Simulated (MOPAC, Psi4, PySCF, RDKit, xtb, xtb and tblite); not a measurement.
Two geometries of SMILES CO/C=C\c1ccco1 (C7H8O2), relaxed at GFN2-xTB with one dihedral held; other torsions can differ between them too.

Structure A

```
17

C      1.2582     1.4931     0.1564
O      1.9665     0.3433     0.5612
C      1.3069    -0.8166     0.7269
C      0.0337    -1.1647     0.5239
C     -1.0933    -0.3733     0.0426
C     -2.3302    -0.1947     0.6013
C     -3.0828     0.5666    -0.3235
C     -2.2635     0.7786    -1.3867
O     -1.0622     0.2094    -1.1814
H      1.9685     2.3167     0.2172
H      0.8972     1.3950    -0.8706
H      0.4114     1.6900     0.8200
H      2.0025    -1.5593     1.0981
H     -0.2362    -2.1686     0.8220
H     -2.6511    -0.5473     1.5602
H     -4.0931     0.9031    -0.2106
H     -2.4067     1.2960    -2.3144
```

Structure B

```
17

C     -3.0864     0.5728    -0.1653
O     -1.6993     0.3343    -0.1644
C     -1.3009    -0.8122     0.4418
C     -0.0207    -1.1884     0.5380
C      1.1096    -0.4606     0.0300
C      1.2205     0.7302    -0.6458
C      2.5994     0.9268    -0.8784
C      3.2305    -0.1491    -0.3332
O      2.3427    -0.9930     0.2177
H     -3.2360     1.5178    -0.6845
H     -3.4780     0.6545     0.8543
H     -3.6275    -0.2196    -0.6935
H     -2.0879    -1.4309     0.8582
H      0.2077    -2.1168     1.0365
H      0.4129     1.3699    -0.9317
H      3.0578     1.7539    -1.3816
H      4.2661    -0.4203    -0.2737
```

Problem. Which is lower in energy at the level B3LYP-D3(BJ)/def2-SVP // GFN2-xTB in Psi4, and by how much?

Solution. B is lower, by 21.27 kJ/mol (dihedral C3–C4–C5–O9: 60° in A, 180° in B).

E(B) − E(A) in kJ/mol at the other levels, on the same two geometries: GFN2-xTB (xtb and tblite) -13.77; MMFF94 // GFN2-xTB (RDKit) -24.80; B3LYP/def2-SVP // GFN2-xTB (Psi4) -26.51; PBE/def2-SVP // GFN2-xTB (Psi4) -25.18; PBE-D3(BJ)/def2-SVP // GFN2-xTB (Psi4) -21.91; UFF // GFN2-xTB (RDKit) -69.54; PM6, restricted, heats of formation // GFN2-xTB (MOPAC) 6.37; PM7, restricted, heats of formation // GFN2-xTB (MOPAC) 0.84; GFN1-xTB // GFN2-xTB (xtb) -14.35; restricted B3LYP/6-31G*, spherical d, density fitting // GFN2-xTB (PySCF) -24.36; restricted Hartree-Fock/STO-3G // GFN2-xTB (PySCF) -23.85; restricted LDA (SVWN5)/6-31G*, spherical d, density fitting // GFN2-xTB (PySCF) -18.11; restricted B3LYP/3-21G, density fitting // GFN2-xTB (PySCF) -18.42.
